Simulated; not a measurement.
Th2+, configuration [Rn] 5f1 6d1.

All-electron calculation, Dirac Kohn-Sham, PBE, spin-unpolarised, spherical densities, finite nucleus; open shells are shared between the two j in proportion to 2j + 1; Fermi nuclear charge, rms radius 5.7848 fm. Program: a radial shooting solver on a logarithmic mesh with Libxc functionals.

Energy parts (eV):
| part | energy |
|---|---|
| total | -721685.22 |
| kinetic | 872687.80 |
| electron-nucleus | -1851275.51 |
| Hartree | 269398.40 |
| exchange-correlation | -12495.91 |

Orbitals (lengths in bohr, moments of r in powers of bohr; <r^-3> diverges for s and p1/2; r(max) is where P^2 peaks):
[
 {"orbital": "1s1/2", "occ.": "2", "eigenvalue (eV)": "-109673.1", "<r^-3>": "-", "<1/r>": "117.8", "r(max)": "0.008453", "<r^4>": "2.205e-07"},
 {"orbital": "2s1/2", "occ.": "2", "eigenvalue (eV)": "-20323.71", "<r^-3>": "-", "<1/r>": "29.65", "r(max)": "0.05021", "<r^4>": "0.00003025"},
 {"orbital": "2p1/2", "occ.": "2", "eigenvalue (eV)": "-19601.78", "<r^-3>": "-", "<1/r>": "29.63", "r(max)": "0.03601", "<r^4>": "0.00001738"},
 {"orbital": "2p3/2", "occ.": "4", "eigenvalue (eV)": "-16169.17", "<r^-3>": "32620", "<1/r>": "22.22", "r(max)": "0.04469", "<r^4>": "0.00003171"},
 {"orbital": "3s1/2", "occ.": "2", "eigenvalue (eV)": "-5098.836", "<r^-3>": "-", "<1/r>": "10.82", "r(max)": "0.1415", "<r^4>": "0.001078"},
 {"orbital": "3p1/2", "occ.": "2", "eigenvalue (eV)": "-4766.790", "<r^-3>": "-", "<1/r>": "10.73", "r(max)": "0.1312", "<r^4>": "0.0009164"},
 {"orbital": "3p3/2", "occ.": "4", "eigenvalue (eV)": "-3980.632", "<r^-3>": "8014", "<1/r>": "8.776", "r(max)": "0.1484", "<r^4>": "0.001421"},
 {"orbital": "3d3/2", "occ.": "4", "eigenvalue (eV)": "-3443.783", "<r^-3>": "1422", "<1/r>": "8.678", "r(max)": "0.1144", "<r^4>": "0.0009055"},
 {"orbital": "3d5/2", "occ.": "6", "eigenvalue (eV)": "-3282.414", "<r^-3>": "1108", "<1/r>": "8.275", "r(max)": "0.1190", "<r^4>": "0.001028"},
 {"orbital": "4s1/2", "occ.": "2", "eigenvalue (eV)": "-1287.771", "<r^-3>": "-", "<1/r>": "4.631", "r(max)": "0.3156", "<r^4>": "0.02218"},
 {"orbital": "4p1/2", "occ.": "2", "eigenvalue (eV)": "-1138.425", "<r^-3>": "-", "<1/r>": "4.524", "r(max)": "0.3117", "<r^4>": "0.02270"},
 {"orbital": "4p3/2", "occ.": "4", "eigenvalue (eV)": "-935.8437", "<r^-3>": "2086", "<1/r>": "3.850", "r(max)": "0.3455", "<r^4>": "0.03397"},
 {"orbital": "4d3/2", "occ.": "4", "eigenvalue (eV)": "-694.9161", "<r^-3>": "345.1", "<1/r>": "3.667", "r(max)": "0.3337", "<r^4>": "0.03627"},
 {"orbital": "4d5/2", "occ.": "6", "eigenvalue (eV)": "-657.4350", "<r^-3>": "261.9", "<1/r>": "3.526", "r(max)": "0.3436", "<r^4>": "0.04061"},
 {"orbital": "4f5/2", "occ.": "6", "eigenvalue (eV)": "-341.4302", "<r^-3>": "63.47", "<1/r>": "3.248", "r(max)": "0.2942", "<r^4>": "0.04572"},
 {"orbital": "4f7/2", "occ.": "8", "eigenvalue (eV)": "-331.8766", "<r^-3>": "59.56", "<1/r>": "3.195", "r(max)": "0.2986", "<r^4>": "0.04834"},
 {"orbital": "5s1/2", "occ.": "2", "eigenvalue (eV)": "-289.8488", "<r^-3>": "-", "<1/r>": "2.034", "r(max)": "0.6613", "<r^4>": "0.4190"},
 {"orbital": "5p1/2", "occ.": "2", "eigenvalue (eV)": "-232.9220", "<r^-3>": "-", "<1/r>": "1.922", "r(max)": "0.6822", "<r^4>": "0.5113"},
 {"orbital": "5p3/2", "occ.": "4", "eigenvalue (eV)": "-186.6191", "<r^-3>": "474.6", "<1/r>": "1.675", "r(max)": "0.7541", "<r^4>": "0.7735"},
 {"orbital": "5d3/2", "occ.": "4", "eigenvalue (eV)": "-103.1199", "<r^-3>": "63.55", "<1/r>": "1.448", "r(max)": "0.8225", "<r^4>": "1.390"},
 {"orbital": "5d5/2", "occ.": "6", "eigenvalue (eV)": "-96.3397", "<r^-3>": "47.58", "<1/r>": "1.396", "r(max)": "0.8465", "<r^4>": "1.577"},
 {"orbital": "6s1/2", "occ.": "2", "eigenvalue (eV)": "-55.6015", "<r^-3>": "-", "<1/r>": "0.8526", "r(max)": "1.425", "<r^4>": "10.42"},
 {"orbital": "6p1/2", "occ.": "2", "eigenvalue (eV)": "-39.5144", "<r^-3>": "-", "<1/r>": "0.7527", "r(max)": "1.563", "<r^4>": "17.03"},
 {"orbital": "6p3/2", "occ.": "4", "eigenvalue (eV)": "-32.0031", "<r^-3>": "74.64", "<1/r>": "0.6545", "r(max)": "1.754", "<r^4>": "27.67"},
 {"orbital": "6d3/2", "occ.": "0.4", "eigenvalue (eV)": "-14.0719", "<r^-3>": "5.682", "<1/r>": "0.4496", "r(max)": "2.358", "<r^4>": "131.6"},
 {"orbital": "5f5/2", "occ.": "0.428571", "eigenvalue (eV)": "-13.9058", "<r^-3>": "4.258", "<1/r>": "0.8223", "r(max)": "1.162", "<r^4>": "24.78"},
 {"orbital": "6d5/2", "occ.": "0.6", "eigenvalue (eV)": "-13.4747", "<r^-3>": "4.182", "<1/r>": "0.4326", "r(max)": "2.446", "<r^4>": "151.3"},
 {"orbital": "5f7/2", "occ.": "0.571429", "eigenvalue (eV)": "-13.3066", "<r^-3>": "3.869", "<1/r>": "0.8000", "r(max)": "1.187", "<r^4>": "28.18"}
]

The highest occupied level is 5f7/2 at -13.307 eV. The electron density at the nucleus is 5.216e+06 e/bohr^3. The density falls to 0.001 e/bohr^3 at r = 4.15 bohr. Summed over all electrons, <r^2> = 63.01 bohr^2, which gives a Langevin (diamagnetic) susceptibility term of -49.9 x 10^-6 cm^3/mol. For comparison, the ionisation energy in NIST's Atomic Spectra Database is 18.32 eV (semi-empirical). In exact Kohn-Sham theory the highest level is minus the ionisation energy, but local and semilocal functionals leave it too shallow, through self-interaction and a potential that decays too fast; potentials with the right tail come closer.

Beside tabulated values, note that spin-unpolarised runs miss the spin-polarisation part of the exchange energy of open shells.

Run time: the calculation behind this took 0.23 s of wall time on one thread (processor not recorded).
